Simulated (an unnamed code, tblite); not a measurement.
Removing and adding an electron: Cu(acac)(C2Me2) (C9H13CuO2). Total charge 0; singlet. Geometry: PBE-D4/def2-SVP. The unnamed code, gas phase; energy differences of separate SCF runs; the oxidised species was run as a doublet alone; the reduced species was run as a doublet alone.

Cartesian coordinates in Å:
```
Cu -0.6930 -0.3209 0.3179
O -0.2834 0.2877 -1.4859
C 0.8684 0.7601 -1.7842
C 1.0489 1.2039 -3.2256
C 1.9657 0.9088 -0.9001
C 1.9935 0.5642 0.4740
C 3.2816 0.8031 1.2429
O 1.0285 0.0577 1.1456
H 1.1994 2.3022 -3.2788
H 1.9425 0.7318 -3.6820
H 0.1503 0.9363 -3.8107
H 2.8880 1.3351 -1.3226
H 4.0991 0.1684 0.8423
H 3.1266 0.5596 2.3097
H 3.6139 1.8570 1.1488
C -1.9660 -1.0959 1.5949
C -1.7329 -1.4030 3.0148
C -2.5324 -0.9888 0.4648
C -3.5501 -1.0452 -0.5961
H -1.3868 -0.5051 3.5658
H -2.6571 -1.7798 3.5014
H -0.9404 -2.1706 3.1293
H -4.4801 -1.5331 -0.2354
H -3.1779 -1.6065 -1.4771
H -3.8065 -0.0270 -0.9538
```

The xTB rows come from tblite. HOMO above LUMO, or a gap near zero within one spin, warns that the state may not be the lowest or that an electron is smeared out.

(1) Estimate orbital energies and vertical ionisation energies and electron affinities at: GFN1-xTB; GFN2-xTB; PBE-D4/def2-SVP; PBE0-D4/def2-SVP.

## Answers

(1) 
```json
{"level": "GFN1-xTB", "−HOMO (eV)": "10.30", "vertical IE (eV)": "12.71", "−LUMO (eV)": "7.68", "vertical EA (eV)": "4.85", "HOMO–LUMO gap (eV)": "2.62", "IE − EA (eV)": "7.86", "remarks": "–"}
{"level": "GFN2-xTB", "−HOMO (eV)": "9.21", "vertical IE (eV)": "12.05", "−LUMO (eV)": "6.80", "vertical EA (eV)": "3.90", "HOMO–LUMO gap (eV)": "2.41", "IE − EA (eV)": "8.16", "remarks": "–"}
{"level": "PBE-D4/def2-SVP", "−HOMO (eV)": "4.77", "vertical IE (eV)": "7.31", "−LUMO (eV)": "1.44", "vertical EA (eV)": "-1.00", "HOMO–LUMO gap (eV)": "3.33", "IE − EA (eV)": "8.31", "remarks": "HOMO above zero (-1 doublet), gap within one spin near zero (+1 doublet), gap within one spin near zero (-1 doublet)"}
{"level": "PBE0-D4/def2-SVP", "−HOMO (eV)": "5.95", "vertical IE (eV)": "7.64", "−LUMO (eV)": "0.51", "vertical EA (eV)": "-1.11", "HOMO–LUMO gap (eV)": "5.44", "IE − EA (eV)": "8.75", "remarks": "HOMO above zero (-1 doublet)"}
```

   A HOMO above zero means that the electron is unbound at that level or that self-interaction error raises the level; the energy of removing that electron tells which. Raw xTB energy differences between charge states are shifted by several eV; the methods need an empirical correction for them. Sets without diffuse functions give affinities that are too small. A negative affinity means that the extra electron isn't bound; its size then hangs on the basis.

Wall time of the runs with 25 atoms in the input: PBE-D4/def2-SVP single point in the unnamed code (3 runs), 2.3 to 11 s each on 4 threads; PBE0-D4/def2-SVP single point in the unnamed code (3 runs), 4.2 to 15 s each on 4 threads. They ran on AMD EPYC 9R45. The hosts were shared, and the unnamed code was a development build.
